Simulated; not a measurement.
Q: Name a neutral molecule of C, O, S, Si and H with size of the dipole moment (PBE/def2-TZVPP) between 0.55 and 0.85 D and size of the dipole moment (B3LYP/def2-TZVPP) between 0.60 and 0.90 D (PBE0-D4/def2-TZVP geometry).

A: `SC1CO[SiH2]1` (0.59 D, 0.67 D); `C[SiH](O)S` (0.72 D, 0.64 D); `O[Si]1(S)CCO1` (0.79 D, 0.85 D); `O[Si]1(S)C[SiH2]1` (0.81 D, 0.72 D); `C[SiH](S)O[SiH3]` (0.65 D, 0.63 D); `SS[SiH]1CO1` (0.58 D, 0.76 D). Other molecules can fit too; these were computed, each in one conformer that needn't be the lowest.

B3LYP here is the variant with VWN-RPA as its local correlation; programs differ in this.

Wall-clock times of runs on species here: PBE0-D4/def2-TZVP vibrational analysis (3 runs), 2.5 to 2.9 min each. They ran on 2 to 4 threads of Arm Neoverse V2 (where recorded). Some shared hosts; development build.
